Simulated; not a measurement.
A set of 12 reactions (redistribution), with CCSD(T)/CBS values in kJ/mol:

```tsv
reaction	ΔE
`C[Si](O)(Cl)Br` + `O[Si](F)([SiH3])S` → `O[Si](F)(Cl)Br` + `C[Si](O)([SiH3])S`	17.4
`[F][GeH2][SiH2]S` + `O[SiH2]O[SiH2][SiH3]` → `[SiH3][SiH2]O[SiH2]S` + `O[SiH2][GeH2][F]`	14.3
`[NH2][GaH][SiH2][SiH3]` + `B[SiH2]C=N` → `N=[CH][GaH][NH2]` + `B[SiH2][SiH2][SiH3]`	13.9
`[CH3][Al]([CH3])[OH]` + `FB(Br)Br` → `[CH3][Al]([CH3])[F]` + `OB(Br)Br`	-55.5
`[NH2][Al]([OH])[SiH3]` + `[SiH3][SiH2]S` → `[NH2][Al]([OH])[SH]` + `[SiH3][SiH2][SiH3]`	-56.1
`B[SiH2]Cl` + `N[SiH2]CO` → `N[SiH2]C[SiH2]Cl` + `BO`	-290.6
`[OH][Y]([Cl])[Cl]` + `[F][Ge][Br]` → `[F][Y]([Cl])[Cl]` + `[OH][Ge][Br]`	-29.3
`[CH3][GeH]([F])[GeH3]` + `O=CC([SiH3])=S` → `[SiH3][C](=S)[GeH3]` + `[CH3][GeH]([F])[CH]=O`	67.4
`C=CS[SiH2]N` + `BO[Si](O)(O)O` → `BO[SiH2]N` + `C=CS[Si](O)(O)O`	8.8
`O[SiH2][SiH](O)[SiH3]` + `CN(C)[SiH2]O` → `CN([SiH2]O)[SiH2]O` + `C[SiH](O)[SiH3]`	-153.0
`[Cl][GeH]([Cl])[Cl]` + `C[O][Mg][SH]` → `[SH][Ge]([Cl])([Cl])[Cl]` + `C[O][MgH]`	86.8
`O[Si]1([SnH3])CO1` + `N[SiH2]O[SiH3]` → `O[Si]1(O[SiH3])CO1` + `N[SiH2][SnH3]`	-1.5
```

Program: an electronic-structure code. Geometries: PBE0-D4/def2-TZVP. ΔE: electronic, gas phase. CCSD(T)/CBS is the MP2 limit (def2-TZVPP, def2-QZVPP) plus CCSD(T) − MP2 in def2-TZVPP, frozen cores. This one scheme is used for every species. Functionals use def2-TZVPP. B3LYP here is the variant with VWN-RPA as its local correlation; programs differ in this. Elements past krypton have def2 core potentials. For Br, Ga, Ge, Mg, Sn, Y outer-core shells are correlated without core-valence functions, which leaves a few kJ/mol of doubt a bond. Scalar relativity is left out up to krypton. One conformer a species, not always the lowest.

Task: Give the mean, mean absolute and largest difference (level minus CCSD(T)/CBS, kJ/mol) for: r2SCAN-D4, PBE0-D4, ωB97X-V, B2PLYP, PBE, r2SCAN, PBE0, B3LYP, HF/def2-TZVPP, CCSD/def2-TZVPP, HF/def2-QZVPP, SCS-MP2/def2-QZVPP, HF/CBS(def2), CCSD/CBS(def2). (Estimate.)

Result: The calculation gave: 
```tsv
level	mean	mean absolute	largest
r2SCAN-D4	1.1	2.7	8.5
PBE0-D4	2.3	4.3	15.6
ωB97X-V	1.3	3.1	9.9
B2PLYP	1.9	2.1	3.7
PBE	5.7	7.4	27.4
r2SCAN	1.6	2.7	8.7
PBE0	4.3	4.7	17.9
B3LYP	4.9	4.9	12.5
HF/def2-TZVPP	3.6	5.6	10.5
CCSD/def2-TZVPP	0.7	1.7	4.2
HF/def2-QZVPP	3.6	5.7	12.5
SCS-MP2/def2-QZVPP	-0.8	1.7	-6.8
HF/CBS(def2)	3.6	5.7	12.8
CCSD/CBS(def2)	0.6	1.2	3.7
```

The largest T1 diagnostic in the set is 0.016, for `O=CC([SiH3])=S` (customary mark 0.02).

CCSD(T)/CBS is a level of theory with its own doubt, and the functionals carry their triple-zeta basis error, so these figures describe this set and don't rank the functionals.

Wall-clock times of runs on species here (3 to 15 atoms): PBE0-D4/def2-TZVPP single point (48 runs), 0.65 to 8 s each on 2 to 4 threads, plus one NVIDIA H100 GPU for 3 of the runs; wB97X-V/def2-TZVPP single point (48 runs), 1.9 to 18 s each on 2 to 4 threads, plus one NVIDIA H100 GPU for 3 of the runs; CCSD(T)/def2-QZVPP single point (2 runs), 27 to 37 s each on 2 threads, plus one NVIDIA H100 GPU for one of the runs; CCSD(T)/def2-TZVPP single point (48 runs), 2.5 s to 16 min each on 2 to 4 threads, plus one NVIDIA H100 GPU for 5 of the runs. They ran on various AMD EPYC, Arm Neoverse and Intel Xeon processors (where recorded). Some hosts and some GPUs were shared with other jobs. The program was a development build.
